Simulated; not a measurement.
The radon ion Rn13+, 73 electrons, occupied as [Xe] 4f13 5d6 (not the ground configuration).

All-electron calculation, scalar-relativistic Kohn-Sham, PBEsol, spin-polarised, spherical densities, finite nucleus; open shells are filled with parallel spins first (spin-orbit coupling, left out, can overturn this in heavy ions); Fermi nuclear charge, rms radius 5.6915 fm. Program: a radial shooting solver on a logarithmic mesh with Libxc functionals.

Energy parts (eV):
total: -638990.14
kinetic: 732365.60
electron-nucleus: -1584736.58
Hartree: 224368.83
exchange-correlation: -10987.99

Orbitals (lengths in bohr, moments of r in powers of bohr; r(max) is where P^2 peaks):
orbital,occ.,eigenvalue (eV),r(max),<1/r>
1s up,1,-98776.40,0.009131,109.2
1s down,1,-98776.38,0.009131,109.2
2s up,1,-18200.93,0.05344,25.69
2s down,1,-18200.12,0.05344,25.69
2p up,3,-15481.88,0.04491,22.18
2p down,3,-15481.20,0.04491,22.18
3s up,1,-4658.734,0.1508,9.513
3s down,1,-4657.374,0.1508,9.515
3p up,3,-3889.447,0.1519,8.505
3p down,3,-3888.023,0.1519,8.507
3d up,5,-3150.452,0.1239,7.950
3d down,5,-3149.060,0.1239,7.951
4s up,1,-1300.129,0.3369,4.141
4s down,1,-1297.870,0.3370,4.139
4p up,3,-1046.756,0.3568,3.701
4p down,3,-1044.605,0.3569,3.699
4d up,5,-768.4716,0.3606,3.346
4d down,5,-766.2370,0.3608,3.345
4f up,7,-466.0003,0.3175,2.998
4f down,6,-463.5501,0.3176,2.999
5s up,1,-431.8331,0.7079,1.858
5s down,1,-427.5142,0.7063,1.866
5p up,3,-353.0264,0.7792,1.638
5p down,3,-348.2876,0.7773,1.643
5d up,5,-262.1686,0.8771,1.397
5d down,1,-257.2705,0.8756,1.396

The highest occupied level is 5d down at -257.27 eV. The electron density at the nucleus is 4.088e+06 e/bohr^3 (large components only). Summed over all electrons, <r^2> = 17.82 bohr^2, which gives a Langevin (diamagnetic) susceptibility term of -14.1 x 10^-6 cm^3/mol.

Time and hardware: the run behind this needed 0.27 s on one thread (processor not recorded).
